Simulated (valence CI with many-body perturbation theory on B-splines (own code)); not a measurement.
## Ac6+: electric-dipole lines

Level of theory: configuration interaction combined with many-body perturbation theory (CI+MBPT): five valence electrons over a frozen Dirac-Fock core [Xe] 4f14 5d10, radial functions for each j: 9 s, 9 p, 8 d, 6 f, 3 g, 1 h, with the one-electron correlation potential Σ1 (screened to all orders), the two-electron term Σ2, the three-electron term Σ3, Breit, model QED; selected single and double excitations, second order for the rest, scaled by the run's own slope (own B-spline code, finite nucleus).

With an open or low-lying f shell, different configurations can be misplaced against each other by up to about 5,000 cm⁻¹. No measured spectrum was set against this ion. As an estimate, levels hold to about 250 cm⁻¹ or 0.2 % of their energy and the worst to 1 %, as in measured heavy ions of charge 2 to 7; those with d or f electrons hold less well. Core correlation moves these levels by up to 12000 cm⁻¹, and in measured spectra 5 to 20 % of such shifts remained as error; rates that hang on mixing are uncertain with them. Among the levels kept, up to 470 cm⁻¹ of a level comes from second order outside the variational space, and about a tenth of that is noise between levels of different J, which matters for small intervals.

Lines 101 to 150 of 192 in falling wavelength, among levels below 34.371 eV, chosen from the strongest by gf and those to the six lowest levels. Wavelengths and rates use the calculated energies, so an error of 400 cm⁻¹ moves a line at 1324 Å by 0.53 % and its rate by three times that or more. Electric multipoles are in the length gauge, E1 and E2 with the static RPA response of the core. Weak lines are less certain than strong ones. Lines between different terms over intervals too small for the method are left out, as are lines whose strength nearly cancels. The highest levels of a list are the least certain.

Levels are named by their leading jj configuration (3d3/2^4 stands for four electrons in 3d with j = 3/2), which in mixed levels can hold well under half, so a name can repeat and another be missing. Letters in brackets count levels of one name in rising energy.

```csv
λ vac (Å),Upper,Lower,A (s⁻¹),S (a.u.) with core polarisation,S without
1324,(6s^2 6p1/2 6p3/2 6d5/2) J=5/2 [b],(5f7/2 6s^2 6p1/2 6p3/2) J=7/2 [a],2.44e+07,1.68e-01,1.83e-01
1310,(6s 6p1/2^2 6p3/2^2) J=3/2,(6s^2 6p3/2^3) J=3/2,2.29e+06,1.01e-02,1.91e-02
1302,(6s 6p1/2^2 6p3/2^2) J=3/2,(5f5/2 6s^2 6p1/2^2) J=5/2,1.18e+07,5.16e-02,5.19e-02
1297,(6s^2 6p1/2 6p3/2 6d5/2) J=3/2 [c],(5f7/2 6s^2 6p1/2 6p3/2) J=5/2 [a],2.98e+07,1.28e-01,1.39e-01
995.8,(6s^2 6p1/2^2 7s) J=1/2,(6s^2 6p3/2^3) J=3/2,1.11e+06,1.08e-03,1.85e-03
972.7,(6s^2 6p1/2^2 6d3/2) J=3/2,(6s^2 6p1/2 6p3/2^2) J=1/2,2.24e+06,4.07e-03,4.31e-03
966.0,(6s^2 6p1/2 6p3/2 6d3/2) J=5/2 [a],(6s^2 6p3/2^3) J=3/2,3.61e+05,9.65e-04,2.36e-03
962.5,(6s^2 6p1/2 6p3/2 6d3/2) J=3/2 [a],(6s^2 6p3/2^3) J=3/2,1.19e+06,2.10e-03,4.30e-03
958.2,(6s^2 6p1/2 6p3/2 6d3/2) J=3/2 [a],(5f5/2 6s^2 6p1/2^2) J=5/2,5.33e+04,9.26e-05,1.15e-04
928.1,(6s^2 6p1/2 6p3/2 6d5/2) J=3/2 [a],(6s^2 6p3/2^3) J=3/2,9.94e+06,1.57e-02,2.87e-02
924.1,(6s^2 6p1/2 6p3/2 6d5/2) J=3/2 [a],(5f5/2 6s^2 6p1/2^2) J=5/2,8.15e+04,1.27e-04,7.61e-05
905.8,(6s^2 6p1/2 6p3/2 6d3/2) J=7/2,(5f5/2 6s^2 6p1/2^2) J=5/2,1.41e+06,4.14e-03,6.75e-03
883.3,(6s^2 6p1/2 6p3/2 6d5/2) J=7/2 [a],(5f5/2 6s^2 6p1/2^2) J=5/2,9.75e+05,2.65e-03,3.70e-03
870.9,(6s^2 6p1/2 6p3/2 6d5/2) J=5/2 [a],(6s^2 6p3/2^3) J=3/2,3.50e+07,6.84e-02,1.20e-01
867.3,(6s^2 6p1/2 6p3/2 6d5/2) J=5/2 [a],(5f5/2 6s^2 6p1/2^2) J=5/2,2.44e+06,4.72e-03,4.55e-03
866.4,(6s^2 6p1/2^2 6d3/2) J=3/2,(6s^2 6p1/2 6p3/2^2) J=5/2,4.39e+06,5.63e-03,1.39e-02
860.1,(6s^2 6p1/2 6p3/2 6d3/2) J=5/2 [b],(5f7/2 6s^2 6p1/2^2) J=7/2,4.73e+06,8.91e-03,7.82e-03
836.8,(6s 6p1/2^2 6p3/2^2) J=5/2,(6s^2 6p1/2 6p3/2^2) J=5/2,9.07e+07,1.57e-01,2.63e-01
812.8,(6s^2 6p1/2 6p3/2 6d3/2) J=5/2 [b],(6s^2 6p3/2^3) J=3/2,2.77e+07,4.40e-02,7.26e-02
809.7,(6s^2 6p1/2 6p3/2 6d3/2) J=5/2 [b],(5f5/2 6s^2 6p1/2^2) J=5/2,1.13e+05,1.77e-04,6.52e-05
808.4,(6s^2 6p1/2^2 6d3/2) J=3/2,(6s^2 6p1/2 6p3/2^2) J=3/2,9.73e+05,1.02e-03,2.37e-03
785.8,(6s^2 6p1/2 6p3/2 6d3/2) J=1/2 [b],(6s^2 6p3/2^3) J=3/2,3.71e+07,1.78e-02,3.06e-02
785.4,(6s^2 6p1/2 6p3/2 6d3/2) J=3/2 [b],(6s^2 6p3/2^3) J=3/2,7.17e+06,6.85e-03,5.43e-03
782.6,(6s 6p1/2^2 6p3/2^2) J=5/2,(6s^2 6p1/2 6p3/2^2) J=3/2,1.77e+08,2.51e-01,4.12e-01
782.6,(6s^2 6p1/2 6p3/2 6d3/2) J=3/2 [b],(5f5/2 6s^2 6p1/2^2) J=5/2,4.56e+05,4.31e-04,1.85e-04
767.0,(6s^2 6p1/2 6p3/2 6d5/2) J=3/2 [b],(6s^2 6p3/2^3) J=3/2,4.38e+04,3.90e-05,3.66e-04
764.2,(6s^2 6p1/2 6p3/2 6d5/2) J=3/2 [b],(5f5/2 6s^2 6p1/2^2) J=5/2,1.58e+05,1.39e-04,7.43e-05
747.9,(6s 6p1/2^2 6p3/2^2) J=1/2,(6s^2 6p1/2 6p3/2^2) J=1/2,4.83e+08,1.99e-01,3.21e-01
742.4,(6s 6p1/2^2 6p3/2^2) J=3/2,(6s^2 6p1/2 6p3/2^2) J=1/2,3.75e+05,3.03e-04,7.55e-04
739.8,(6s^2 6p1/2 6p3/2 6d5/2) J=1/2,(6s^2 6p3/2^3) J=3/2,4.58e+07,1.83e-02,2.85e-02
739.4,(6s^2 6p1/2 6p3/2 6d5/2) J=7/2 [b],(5f5/2 6s^2 6p1/2^2) J=5/2,5.59e+07,8.93e-02,1.18e-01
736.8,(6s^2 6p1/2 6p3/2 6d5/2) J=5/2 [b],(6s^2 6p3/2^3) J=3/2,4.26e+07,5.05e-02,8.85e-02
734.3,(6s^2 6p1/2 6p3/2 6d5/2) J=5/2 [b],(5f5/2 6s^2 6p1/2^2) J=5/2,2.22e+06,2.60e-03,2.43e-03
730.3,(6s^2 6p1/2^2 6d5/2) J=5/2,(6s^2 6p1/2 6p3/2^2) J=5/2,9.75e+07,1.12e-01,1.73e-01
711.6,(6s^2 6p1/2 6p3/2 6d5/2) J=3/2 [c],(6s^2 6p3/2^3) J=3/2,8.14e+06,5.79e-03,1.05e-02
709.2,(6s^2 6p1/2 6p3/2 6d5/2) J=3/2 [c],(5f5/2 6s^2 6p1/2^2) J=5/2,1.21e+06,8.49e-04,1.85e-03
688.6,(6s^2 6p1/2^2 6d5/2) J=5/2,(6s^2 6p1/2 6p3/2^2) J=3/2,8.03e+07,7.76e-02,1.36e-01
678.9,(6s 6p1/2^2 6p3/2^2) J=3/2,(6s^2 6p1/2 6p3/2^2) J=5/2,7.76e+08,4.79e-01,7.17e-01
646.9,(6s 6p1/2^2 6p3/2^2) J=1/2,(6s^2 6p1/2 6p3/2^2) J=3/2,3.52e+06,9.41e-04,6.07e-04
642.8,(6s 6p1/2^2 6p3/2^2) J=3/2,(6s^2 6p1/2 6p3/2^2) J=3/2,3.28e+08,1.72e-01,2.54e-01
629.9,(6s^2 6p1/2^2 7s) J=1/2,(6s^2 6p1/2 6p3/2^2) J=1/2,1.15e+08,2.85e-02,3.81e-02
616.4,(6s^2 6p1/2 6p3/2 6d3/2) J=3/2 [a],(6s^2 6p1/2 6p3/2^2) J=1/2,6.05e+07,2.80e-02,2.96e-02
612.3,(6s^2 6p1/2 6p3/2 6d3/2) J=1/2 [a],(6s^2 6p1/2 6p3/2^2) J=1/2,1.72e+07,3.89e-03,3.14e-03
602.1,(6s^2 6p1/2 6p3/2 6d5/2) J=3/2 [a],(6s^2 6p1/2 6p3/2^2) J=1/2,3.06e+07,1.32e-02,1.71e-02
573.2,(6s^2 6p1/2 6p3/2 6d3/2) J=5/2 [a],(6s^2 6p1/2 6p3/2^2) J=5/2,1.60e+08,8.94e-02,1.02e-01
571.9,(6s^2 6p1/2 6p3/2 6d3/2) J=3/2 [a],(6s^2 6p1/2 6p3/2^2) J=5/2,4.87e+08,1.80e-01,2.08e-01
559.6,(6s^2 6p1/2 6p3/2 6d5/2) J=3/2 [a],(6s^2 6p1/2 6p3/2^2) J=5/2,3.70e+07,1.28e-02,9.45e-03
556.7,(6s^2 6p1/2^2 7s) J=1/2,(6s^2 6p1/2 6p3/2^2) J=3/2,5.69e+07,9.68e-03,8.00e-03
553.6,(6s^2 6p1/2^2 6d3/2) J=3/2,(6s^2 6p1/2^2 6p3/2) J=3/2,4.21e+08,1.41e-01,1.54e-01
552.9,(6s^2 6p1/2 6p3/2 6d3/2) J=7/2,(6s^2 6p1/2 6p3/2^2) J=5/2,2.12e+08,1.41e-01,1.72e-01
```

Time and hardware: the run behind this took 12 min of wall time on one thread of Intel Xeon at 2.3 GHz. The host was shared with other jobs, which can slow a run.
